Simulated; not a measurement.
Species: the fermium ion Fm61+. Configuration: [Kr] 4d3.

All-electron calculation, scalar-relativistic Kohn-Sham, r2SCAN, spin-polarised, spherical densities, finite nucleus; open shells are filled with parallel spins first (spin-orbit coupling, left out, can overturn this in heavy ions); meta-GGA in the generalised Kohn-Sham scheme; Fermi nuclear charge, rms radius 5.89 fm (estimated from 0.836 A^(1/3) + 0.57 fm). Program: a radial shooting solver on a logarithmic mesh with Libxc functionals.

Energy parts (hartree):
| part | energy |
|---|---|
| total | -31658.3562 |
| kinetic | 39327.7662 |
| electron-nucleus | -76155.1341 |
| Hartree | 5571.4629 |
| exchange-correlation | -402.4512 |

Orbitals (lengths in bohr, moments of r in powers of bohr):
[
 {"orbital": "1s up", "occ.": "1", "eigenvalue (hartree)": "-5376.133", "<r>": "0.01200", "<r^4>": "1.240e-07", "<1/r>": "143.7", "<r^2>": "0.0002050"},
 {"orbital": "1s down", "occ.": "1", "eigenvalue (hartree)": "-5376.133", "<r>": "0.01200", "<r^4>": "1.240e-07", "<1/r>": "143.7", "<r^2>": "0.0002050"},
 {"orbital": "2s up", "occ.": "1", "eigenvalue (hartree)": "-1146.150", "<r>": "0.05027", "<r^4>": "0.00001617", "<1/r>": "33.99", "<r^2>": "0.003021"},
 {"orbital": "2s down", "occ.": "1", "eigenvalue (hartree)": "-1145.868", "<r>": "0.05027", "<r^4>": "0.00001617", "<1/r>": "34.00", "<r^2>": "0.003020"},
 {"orbital": "2p up", "occ.": "3", "eigenvalue (hartree)": "-946.9742", "<r>": "0.04806", "<r^4>": "0.00001616", "<1/r>": "26.93", "<r^2>": "0.002838"},
 {"orbital": "2p down", "occ.": "3", "eigenvalue (hartree)": "-946.7279", "<r>": "0.04805", "<r^4>": "0.00001616", "<1/r>": "26.94", "<r^2>": "0.002837"},
 {"orbital": "3s up", "occ.": "1", "eigenvalue (hartree)": "-390.2198", "<r>": "0.1286", "<r^4>": "0.0005399", "<1/r>": "12.58", "<r^2>": "0.01896"},
 {"orbital": "3s down", "occ.": "1", "eigenvalue (hartree)": "-390.1389", "<r>": "0.1286", "<r^4>": "0.0005390", "<1/r>": "12.58", "<r^2>": "0.01895"},
 {"orbital": "3p up", "occ.": "3", "eigenvalue (hartree)": "-335.2527", "<r>": "0.1341", "<r^4>": "0.0006753", "<1/r>": "10.64", "<r^2>": "0.02088"},
 {"orbital": "3p down", "occ.": "3", "eigenvalue (hartree)": "-335.1522", "<r>": "0.1341", "<r^4>": "0.0006734", "<1/r>": "10.64", "<r^2>": "0.02086"},
 {"orbital": "3d up", "occ.": "5", "eigenvalue (hartree)": "-294.8607", "<r>": "0.1222", "<r^4>": "0.0005132", "<1/r>": "9.748", "<r^2>": "0.01735"},
 {"orbital": "3d down", "occ.": "5", "eigenvalue (hartree)": "-294.6474", "<r>": "0.1222", "<r^4>": "0.0005124", "<1/r>": "9.746", "<r^2>": "0.01735"},
 {"orbital": "4s up", "occ.": "1", "eigenvalue (hartree)": "-183.0469", "<r>": "0.2587", "<r^4>": "0.007878", "<1/r>": "5.993", "<r^2>": "0.07532"},
 {"orbital": "4s down", "occ.": "1", "eigenvalue (hartree)": "-182.3734", "<r>": "0.2587", "<r^4>": "0.007896", "<1/r>": "5.992", "<r^2>": "0.07538"},
 {"orbital": "4p up", "occ.": "3", "eigenvalue (hartree)": "-162.9715", "<r>": "0.2741", "<r^4>": "0.01016", "<1/r>": "5.280", "<r^2>": "0.08510"},
 {"orbital": "4p down", "occ.": "3", "eigenvalue (hartree)": "-162.3108", "<r>": "0.2743", "<r^4>": "0.01020", "<1/r>": "5.274", "<r^2>": "0.08522"},
 {"orbital": "4d up", "occ.": "3", "eigenvalue (hartree)": "-146.7696", "<r>": "0.2722", "<r^4>": "0.01042", "<1/r>": "4.886", "<r^2>": "0.08475"},
 {"orbital": "4d down", "occ.": "0", "eigenvalue (hartree)": "-146.0977", "<r>": "0.2723", "<r^4>": "0.01045", "<1/r>": "4.886", "<r^2>": "0.08482"}
]

The highest occupied level is 4d up at -3993.8 eV. For comparison, the ionisation energy in NIST's Atomic Spectra Database is 4070 eV (theoretical). In exact Kohn-Sham theory the highest level is minus the ionisation energy, but local and semilocal functionals leave it too shallow, through self-interaction and a potential that decays too fast; potentials with the right tail come closer. The electron density at the nucleus is 1.367e+07 e/bohr^3 (large components only). Spin moment in Bohr magnetons: 3.

Run time: the calculation behind this took 0.17 s of wall time on one thread (processor not recorded).
